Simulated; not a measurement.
Problem. The mean radii <r> (bohr) of the occupied orbitals of an atom or ion are listed with their occupations. Method: non-relativistic Kohn-Sham, LB94 model potential, spin-polarised, spherical densities, point nucleus; computed with a radial shooting solver on a logarithmic mesh with Libxc functionals.

| orbital | occ. | <r> |
|---|---|---|
| 1s down | 1 | 0.01466 |
| 1s up | 1 | 0.01466 |
| 2s up | 1 | 0.06055 |
| 2s down | 1 | 0.06053 |
| 2p down | 3 | 0.05097 |
| 2p up | 3 | 0.05098 |
| 3s up | 1 | 0.1423 |
| 3s down | 1 | 0.1423 |
| 3p up | 3 | 0.1336 |
| 3p down | 3 | 0.1337 |
| 3d up | 1 | 0.1140 |

Name the element and its charge. Open shells, if any, are filled with parallel spins first.

Solution. Z = 103, lawrencium, charge +84: Lr84+ in [Ar] 3d1. The 1s radius gives Z: for a bare nucleus <r> = 1.5/Z, 0.01456 bohr for Z = 103, and screening makes it slightly larger (0.01466 here). The occupations add up to 19, and the charge is Z minus that.

The calculation behind this needed 0.11 s of wall time on one thread (processor not recorded).
